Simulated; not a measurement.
Reactions of C₂H₂AlF (`FC#[C][AlH2]`).

Computed with an electronic-structure code on PBE0-D4/def2-TZVP structures; ΔE is electronic, products minus reactants. CBS: MP2 limit from def2 TZ/QZ plus the TZ coupled-cluster correction, frozen cores. This one scheme is used for every species. Functionals use def2-TZVPP. For Ge outer-core shells are correlated without core-valence functions, which leaves a few kJ/mol of doubt a bond. Scalar relativity is left out up to krypton. Each species was taken in one conformer, which may not be the lowest.

```json
{"reaction": "`FC#[C][AlH2]` + `C[SiH2]C` → `C[SiH2][CH2][AlH2]` + `C#CF`", "HF/CBS(def2) (eV)": "0.80", "PBE-D4 (eV)": "0.64"}
{"reaction": "`FC#[C][AlH2]` + GeH₄ → `[AlH2][GeH3]` + `C#CF`", "HF/CBS(def2) (eV)": "0.62", "PBE-D4 (eV)": "0.43"}
{"reaction": "`FC#[C][AlH2]` + H–F → `FC#CF` + `[AlH3]`", "HF/CBS(def2) (eV)": "2.37", "PBE-D4 (eV)": "2.30"}
{"reaction": "`FC#[C][AlH2]` + `O[SiH2][AlH2]` → `[AlH2][O][SiH2][AlH2]` + `C#CF`", "HF/CBS(def2) (eV)": "-1.00", "PBE-D4 (eV)": "-0.81"}
{"reaction": "`FC#[C][AlH2]` + H₂S → `FC#CS` + `[AlH3]`", "HF/CBS(def2) (eV)": "1.37", "PBE-D4 (eV)": "1.18"}
{"reaction": "`FC#[C][AlH2]` + `N=CS` → `[AlH2]/[N]=C\\S` + `C#CF`", "HF/CBS(def2) (eV)": "-0.16", "PBE-D4 (eV)": "-0.21"}
{"reaction": "`FC#[C][AlH2]` + `O=[CH][GeH3]` → `O=[CH][GeH2][AlH2]` + `C#CF`", "HF/CBS(def2) (eV)": "0.57", "PBE-D4 (eV)": "0.31"}
```

(1) Give the CCSD(T)/CBS values in the same order. (Best estimate.)

Largest T1 diagnostic: 0.015, for `[AlH2]/[N]=C\S`.

Results:

(1) The program gave: 0.66, 0.50, 2.58, -0.90, 1.35, -0.17, 0.43 eV.

Wall times of runs on species here (2 to 13 atoms): PBE-D4/def2-TZVPP single point (17 runs), 0.2 to 3.6 s each; PBE0-D4/def2-TZVPP single point (17 runs), 0.15 to 6.5 s each; CCSD(T)/def2-TZVPP single point (17 runs), 0.25 s to 6.9 min each; PBE0-D4/def2-TZVP vibrational analysis (15 runs), 1.2 s to 2.8 min each. They ran on 2 to 4 threads of various AMD EPYC, Arm Neoverse and Intel Xeon processors (where recorded). Some hosts were shared, so the times are rough. The program was a development build.
